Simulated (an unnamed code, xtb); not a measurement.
One start relaxed at several levels (xtb for GFN2-xTB, else the unnamed code in def2-TZVP; correlated levels with the program's default frozen cores; the unnamed code runs restricted): Li(OH) (intended: SMILES [Li][OH]), all coordinates scaled by 0.88.

```xyz
3

Li     0.4871    -1.0606    -0.1171
O     -0.0632     0.1557     0.0143
H     -0.4240     0.9049     0.1029
```
Charge 0, spin multiplicity 1.

Bonds are judged by distance (1.2 times the sum of covalent radii, 1.32 for bridging hydrogen, 1.5 where pieces are held stiffly; atoms across a flat four-ring of two O, N, S or halogen bridges, and doubly bridged s-block atoms, are not joined).

```
level     first stationary point  lowering from it (kcal/mol)  final structure  point group  Li–O bonds (Å)  O–H bonds (Å)  lowest mode (cm⁻¹)  rough cost (core-s, shared machine)
--------  ----------------------  ---------------------------  ---------------  -----------  --------------  -------------  ------------------  -----------------------------------
GFN2-xTB                 minimum                          0.0       same bonds          C∞v           1.524          0.949                 422                                    -
HF                       minimum                          0.0       same bonds          C∞v           1.572          0.932                 389                                    6
MP2                      minimum                          0.0       same bonds          C∞v           1.582          0.953                 386                                   10
CCSD(T)                  minimum                          0.0       same bonds          C∞v               ?              ?                   ?                                   60
```

**Question.** Estimate the withheld CCSD(T) entries.

**Answer.** 
- CCSD(T), Li–O bonds (Å): 1.579
- CCSD(T), O–H bonds (Å): 0.952
- CCSD(T), lowest mode (cm⁻¹): 378

MP2, CCSD(T): Frozen core orbitals: 1, fewer than the noble-gas cores hold.
